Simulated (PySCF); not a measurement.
FNa, triplet, at a generated geometry whose bond is clearly shorter than the equilibrium bond of the real molecule (a higher spin typed on purpose: for a closed-shell molecule this is an excited state).

The PySCF input:
```python
from pyscf import gto, scf, dft

mol = gto.M(
    atom='''
Na   -0.468200   -0.386100   -0.632500
F     0.468200    0.386100    0.632500
''',
    basis='def2-svp',
    charge=0,
    spin=2,
    verbose=5,
)

mf = dft.UKS(mol)
mf.xc = 'pbe'
mf.kernel()
```

What is the computed HOMO energy (PBE/def2-SVP (PySCF))?

-2.69 eV

Give the dipole moment at the level PBE/def2-SVP.

2.22 D

What <S^2> does PBE/def2-SVP give?

2.001

What total energy does PBE/def2-SVP give?

-261.599649 Ha

Estimate the Mulliken (on the basis functions themselves) charges in atom order that PBE/def2-SVP returns for this input.

Na1 -0.08, F2 0.08

These values belong to the state on which the SCF converged, which isn't shown to be the lowest.
